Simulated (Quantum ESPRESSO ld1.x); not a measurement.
Q: Species: the protactinium ion Pa79+. Configuration: [Ne] 3s2. All-electron calculation, scalar-relativistic Kohn-Sham, LDA (Slater exchange, VWN5 correlation), spin-polarised, spherical densities, point nucleus. Program: ld1.x of Quantum ESPRESSO 7.5. Some entries of the table are withheld. Estimate them.

orbital,occ.,eigenvalue (eV),r(max) (bohr)
1s,2,-120783,0.0083
2s,2,-28454.6,0.049
2p,6,(1),0.042
3s,2,(2),0.132

A: 
(1) 2p eigenvalue (eV): -24994.6
(2) 3s eigenvalue (eV): -11638.3

Timing: the calculation behind this took 0.62 s on one thread (processor not recorded).
